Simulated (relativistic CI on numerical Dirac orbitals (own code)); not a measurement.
**Mt¹⁰⁵⁺: sensitivity of the levels to the model**

Base calculation: Dirac-Coulomb-Breit CI, orbitals from a KLI potential per configuration, model QED (radiative potential, 1s self-energy scaled to tabulated hydrogen-like ionisation energies), unscaled Slater integrals.

Configuration list (outside the closed core 1s2): 2s², 2s2p, 2p², 2p3s, 2p3p, 2s3s, 2s3p, 2s3d, 2s4s, 2s4p, 2s4d, 2s4f, 3s², 3s3p, 3p². Levels of other configurations are missing.

Variants: (1) valence Slater integrals scaled by 0.9; (2) QED terms removed; (3) only the first 3 configurations. Shifts of the energy above 2s² ¹S0, in eV, for the lowest level and the first level of each name with at least 55 % of one term (blank where a level changes its place among those of its configuration and J or its character, or is not in the variant):

```csv
Level,Base,Δ(1),Δ(2),Δ(3)
2s² ¹S0,0.0,0.0,0.0,0.0
2s2p ³P°0,311.2,+2.2,+63.4,+0.7
2s2p ³P°1,350.8,-4.4,+63.4,+0.6
2p² ³P0,879.4,-6.9,+127.1,+1.8
2s2p ³P°2,10227.8,+2.9,+71.6,-0.7
2s2p ¹P°1,10389.7,-11.7,+71.7,-0.4
2p² ³P1,10697.6,+0.2,+137.2,-0.3
2p² ¹D2,10707.5,-3.6,+137.2,0.0
2p² ³P2,20667.0,-1.4,+145.5,-0.5
2p² ¹S0,20786.8,-10.2,+145.6,-0.4
2s3s ³S1,29250.2,-0.6,+67.2,
2s3s ¹S0,29327.7,-7.3,+67.9,
2s3p ³P°1,29383.3,-2.1,+87.4,
2s3p ³P°0,29393.0,-2.0,+86.9,
```

At this charge energies of transitions that change n are usually good to better than 1 %, and those within a shell (Δn = 0) to a few per cent.

Ionisation energy from the two ground configurations alone: base 50301.7 eV; QED terms removed 50398.3 eV. The NIST ASD value (theoretical) is 50300 eV.

LS names give the leading component of a level, which can be under half, so a name can repeat, a term be missing and a line seem to break the LS rules.

Cost: 4 timed runs behind this needed 0.06 to 0.68 s of wall time each, on one thread (processor not recorded).
